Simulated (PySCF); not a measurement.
H3Si, SMILES [SiH3-], charge -1. Heavy atoms are numbered as in [SiH3-:1]. Hydrogens are named by the atom that carries them.

Geometry: PBE0-D3(BJ)/def2-TZVPD.

The numbers are results of HF/def2-TZVPD in PySCF, not measurements.

Atomic charges (e), one atom of each kind:

| atom | meta-Löwdin | IAO |
|---|---|---|
| Si1 (SiH3) | -0.40 | -0.32 |
| H on Si1 | -0.20 | -0.23 |
